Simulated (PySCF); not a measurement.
# Cost of response and excited-state runs on `FC(F)C[SiH2][AsH2]`, C2H7AsF2Si

Molfile (atoms numbered from 1):
```
C2H7AsF2Si
     RDKit          3D

 13 12  0  0  0  0  0  0  0  0999 V2000
   -0.5683    1.4964    1.0542 F   0  0  0  0  0  0  0  0  0  0  0  0
   -1.4525    0.8449    0.2308 C   0  0  0  0  0  0  0  0  0  0  0  0
   -2.6403    0.8816    0.8880 F   0  0  0  0  0  0  0  0  0  0  0  0
   -0.9930   -0.5574   -0.0381 C   0  0  0  0  0  0  0  0  0  0  0  0
    0.7602   -0.5584   -0.8189 Si  0  0  0  0  0  4  0  0  0  0  0  0
    2.1702    0.7466    0.4832 As  0  0  0  0  0  3  0  0  0  0  0  0
   -1.5608    1.4592   -0.6752 H   0  0  0  0  0  0  0  0  0  0  0  0
   -0.9893   -1.0980    0.9094 H   0  0  0  0  0  0  0  0  0  0  0  0
   -1.7243   -1.0336   -0.6875 H   0  0  0  0  0  0  0  0  0  0  0  0
    1.0768   -1.9852   -0.9875 H   0  0  0  0  0  0  0  0  0  0  0  0
    0.5864    0.0011   -2.1728 H   0  0  0  0  0  0  0  0  0  0  0  0
    1.9556   -0.1220    1.6819 H   0  0  0  0  0  0  0  0  0  0  0  0
    3.3750   -0.0745    0.1147 H   0  0  0  0  0  0  0  0  0  0  0  0
  1  2  1  0
  2  3  1  0
  2  4  1  0
  4  5  1  0
  5  6  1  0
  2  7  1  0
  4  8  1  0
  4  9  1  0
  5 10  1  0
  5 11  1  0
  6 12  1  0
  6 13  1  0
M  END
```

PySCF with density fitting, on 1 thread of an Intel Xeon 6975P-C, shared host. Command: `OMP_NUM_THREADS=1 python excited_run.py task.json out`

Question: How long does each of these runs take, and how much memory?
- magnetisability and related constants, B97-2/pcSseg-1; isotopologues
- magnetisability and related constants, BHandHLYP/pcSseg-0; fitting basis def2-qzvpp-jkfit
- magnetisability and related constants, CAM-B3LYP/6-31G; usual settings

Answer: 
```tsv
run	level	basis functions	wall time	peak memory (GiB)
magnetisability and related constants	B97-2/pcSseg-1	168	19 s	0.92
magnetisability and related constants	BHandHLYP/pcSseg-0	88	8.4 s	0.67
magnetisability and related constants	CAM-B3LYP/6-31G	90	14 s	0.7
```
Times from a shared host are rough.
